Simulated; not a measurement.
Cost against result

Saddle point of C₂H₁₀BN, closed shell (C₂H₈BN ([CH3][B]([CH3])[NH2]) + H₂ → C₂H₇B ([CH3][BH][CH3]) + NH₃ (still joined by a long B–N bond); bonds formed: B1–H6, N2–H5; bonds broken: H5–H6; bonds weakened to dative contacts: B1–N2), PBE0-D4/def2-TZVP structure:

```
14
angstrom
B -0.1185 0.1510 0.0087
N 1.1397 0.8087 0.7109
C -0.8412 -0.9437 0.9037
C 0.0770 -0.0810 -1.5500
H -0.0264 1.4693 0.5067
H -0.9251 1.2878 0.1066
H 1.3855 0.4862 1.6326
H 1.9441 1.0110 0.1399
H -0.2398 -1.8611 0.9041
H -1.8291 -1.2094 0.5176
H -0.9700 -0.6414 1.9482
H 0.7371 -0.9434 -1.7044
H 0.5319 0.7706 -2.0668
H -0.8651 -0.3045 -2.0578
```

Barriers are electronic and count from the start structure reached by relaxing down the imaginary mode.

Program: an electronic-structure code. Basis: as named in each row. Cores are frozen in the correlated methods. B3LYP uses VWN-RPA correlation. Extrapolation: Hartree–Fock as exp(−7.88 √X), correlation as X^−2.97.

Times are rough, for one single point on 4 threads of a shared host (Intel Xeon).

The estimate by CCSD(T) at an estimated basis limit (MP2 extrapolated from triple and quadruple zeta, plus CCSD(T) − MP2 in triple zeta) is 43.44 kcal/mol.

```json
{"method": "HF", "basis": "STO-3G", "time (s)": "under 1", "barrier (kcal/mol)": "71.74", "method less estimate": "28.30"}
{"method": "PBE-D4", "basis": "STO-3G", "time (s)": "under 1", "barrier (kcal/mol)": "48.99", "method less estimate": "5.55"}
{"method": "SPW92", "basis": "def2-SVP", "time (s)": "1", "barrier (kcal/mol)": "25.71", "method less estimate": "-17.73"}
{"method": "B3LYP-D4", "basis": "6-31G", "time (s)": "2", "barrier (kcal/mol)": "49.14", "method less estimate": "5.70"}
{"method": "PBE0-D4", "basis": "def2-SVP", "time (s)": "2", "barrier (kcal/mol)": "36.57", "method less estimate": "-6.87"}
{"method": "PBE-D4", "basis": "def2-SVP", "time (s)": "2", "barrier (kcal/mol)": "34.56", "method less estimate": "-8.88"}
{"method": "SPW92", "basis": "def2-TZVPP", "time (s)": "3", "barrier (kcal/mol)": "27.61", "method less estimate": "-15.82"}
{"method": "PBE-D4", "basis": "def2-TZVPP", "time (s)": "4", "barrier (kcal/mol)": "36.59", "method less estimate": "-6.85"}
{"method": "BLYP-D4", "basis": "def2-TZVPP", "time (s)": "4", "barrier (kcal/mol)": "43.28", "method less estimate": "-0.16"}
{"method": "wB97M-V", "basis": "def2-SVP", "time (s)": "6", "barrier (kcal/mol)": "39.56", "method less estimate": "-3.88"}
{"method": "PBE0-D4", "basis": "def2-TZVPP", "time (s)": "6", "barrier (kcal/mol)": "38.33", "method less estimate": "-5.11"}
{"method": "BHLYP-D4", "basis": "def2-TZVPP", "time (s)": "6", "barrier (kcal/mol)": "46.60", "method less estimate": "3.16"}
{"method": "B3LYP-D4", "basis": "def2-TZVPP", "time (s)": "6", "barrier (kcal/mol)": "43.99", "method less estimate": "0.55"}
{"method": "r2SCAN-D4", "basis": "def2-TZVPP", "time (s)": "6", "barrier (kcal/mol)": "39.40", "method less estimate": "-4.04"}
{"method": "CAM-B3LYP-D4", "basis": "def2-TZVPP", "time (s)": "7", "barrier (kcal/mol)": "43.44", "method less estimate": "0.00"}
{"method": "CCSD(T)", "basis": "def2-SVP", "time (s)": "8", "barrier (kcal/mol)": "43.90", "method less estimate": "0.46"}
{"method": "r2SCAN0-D4", "basis": "def2-TZVPP", "time (s)": "8", "barrier (kcal/mol)": "40.37", "method less estimate": "-3.07"}
{"method": "RPA on PBE", "basis": "def2-TZVPP", "time (s)": "10", "barrier (kcal/mol)": "43.74", "method less estimate": "0.30"}
{"method": "B97M-V", "basis": "def2-TZVPP", "time (s)": "12", "barrier (kcal/mol)": "42.14", "method less estimate": "-1.30"}
{"method": "B2PLYP", "basis": "def2-TZVPP", "time (s)": "12", "barrier (kcal/mol)": "44.37", "method less estimate": "0.93"}
{"method": "PBE-QIDH", "basis": "def2-TZVPP", "time (s)": "12", "barrier (kcal/mol)": "40.33", "method less estimate": "-3.11"}
{"method": "wB97M-V", "basis": "def2-TZVPP", "time (s)": "13", "barrier (kcal/mol)": "42.48", "method less estimate": "-0.96"}
{"method": "wB97X-V", "basis": "def2-TZVPP", "time (s)": "14", "barrier (kcal/mol)": "42.22", "method less estimate": "-1.22"}
{"method": "MP2", "basis": "def2-QZVPP", "time (s)": "55", "barrier (kcal/mol)": "42.25", "method less estimate": "-1.19"}
{"method": "CCSD(T)", "basis": "def2-TZVPP", "time (s)": "170", "barrier (kcal/mol)": "43.42", "method less estimate": "-0.02"}
```

All methods are single points on the PBE0-D4 structures.

No T1 diagnostic of these runs exceeds 0.011.

Labels in which every atom is bracketed show which atoms are joined, not bond orders.
